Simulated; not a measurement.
The numbers below are computed, except where a source is named.
Ionisation ladder of lead, from Pb to Pb7+. Each ion is in the ground configuration listed by NIST, and IE = E(next ion) - E(this ion). Level of theory: Dirac Kohn-Sham, PBE, spin-unpolarised, spherical densities, point nucleus; open shells are shared between the two j in proportion to 2j + 1 (a radial shooting solver on a logarithmic mesh with Libxc functionals).

| species | configuration | E (hartree) | IE, Delta-SCF (eV) | -e(HOMO) (eV) | HOMO | <r> HOMO (bohr) | IE, NIST (eV) | kind | error (eV) |
|---|---|---|---|---|---|---|---|---|---|
| Pb | [Hg] 6p2 | -20928.5642 | 6.698 | 3.118 | 6p3/2 | 3.54 | 7.417 | exp. | -0.718 |
| Pb+ | [Hg] 6p1 | -20928.3181 | 13.605 | 9.375 | 6p3/2 | 3.12 | 15.032 | exp. | -1.427 |
| Pb2+ | [Hg] | -20927.8181 | 32.407 | 27.432 | 6s1/2 | 2.18 | 31.937 | exp. | +0.470 |
| Pb3+ | [Xe] 4f14 5d10 6s1 | -20926.6271 | 42.693 | 37.469 | 6s1/2 | 2.10 | 42.333 | exp. | +0.360 |
| Pb4+ | [Xe] 4f14 5d10 | -20925.0582 | 69.751 | 60.538 | 5d5/2 | 1.28 | 68.8 | semi-emp. | +0.951 |
| Pb5+ | [Xe] 4f14 5d9 | -20922.4949 | 86.543 | 76.857 | 5d5/2 | 1.24 | 83 | theory | +3.643 |
| Pb6+ | [Xe] 4f14 5d8 | -20919.3145 | 104.09 | 93.972 | 5d5/2 | 1.21 | 100 | theory | +4.0 |
| Pb7+ | [Xe] 4f14 5d7 | -20915.4891 | 122.34 | 111.81 | 5d5/2 | 1.18 | 120 | theory | +2.3 |

Reference values: NIST Atomic Spectra Database (exp. = measured, semi-emp. = semi-empirical, theory = theoretical value adopted there). Errors are taken from the NIST values before rounding. The ionisation energy per charge of the ion left behind rises most, in proportion, at Pb2+ ([Hg]), from 6.803 to 10.802 eV. Against the entries that are not theoretical the mean signed error is -3.1 % and the largest -9.7 %. Spin polarisation and multiplet splitting are left out, so open shells lie too high by an amount that depends on their filling. Sharing an open shell by 2j + 1 raises it above the true ground level by a part of the spin-orbit splitting, which enters the differences from NIST.

Beside tabulated values, note that spin-unpolarised runs miss the spin-polarisation part of the exchange energy of open shells.

Cost: 9 timed runs behind this took 0.18 to 3.6 s of wall time each (median 0.19 s), on one thread (processor not recorded).
